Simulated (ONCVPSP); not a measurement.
**Plane-wave convergence, ONCV potential for Rn**

* Element: radon (Rn)
* Generator: ONCVPSP 4.0.1
* Type: optimised norm-conserving Vanderbilt (ONCV)
* Functional: PBE
* Relativity: scalar-relativistic
* Frozen core: [Kr] 4d10 4f14
* Valence charge: 26
* Reference configuration: 5s2 5p6 5d10 6s2 6p6
* Partial waves: 5s+6s: rc 1.15 bohr, ncon 3, nbas 7, qcut 11.2 1/bohr, 2 projectors; 5p+6p: rc 1.55 bohr, ncon 4, nbas 7, qcut 8.9 1/bohr, 2 projectors; 5d: rc 1.45 bohr, ncon 4, nbas 9, qcut 10.4 1/bohr, 1 projector
* Local potential: polynomial inside 1.00 bohr (lpopt 3, dvloc0 3 Ha)
* Core correction: Teter function, fcfact 4, rcfact 1.4

Question: For each optimised wave give the share of its norm inside rc, the residual kinetic energy above qcut (Ha) and the cutoffs (Ha) for errors of 10, 1, 0.1 and 0.01 mHa per electron.

Answer:

```
wave  norm inside rc  residual KE  10 mHa  1 mHa  0.1 mHa  0.01 mHa
  5s           0.931      3.7e-06    39.3   47.5     53.9      59.4
  6s           0.091      3.5e-06    37.4   46.8     54.0      59.8
  5p           0.979      1.7e-07    18.9   23.5     27.3      30.4
  6p           0.117      6.3e-06    15.6   19.7     24.0      37.9
  5d           0.845      1.6e-08    26.8   33.3     39.2      43.9
```

The occupied waves need 47 Ha and 54 Ha for 1 and 0.1 mHa.

Cost: the ONCVPSP run behind this took 4.3 s (wall time) on one thread (processor not recorded).
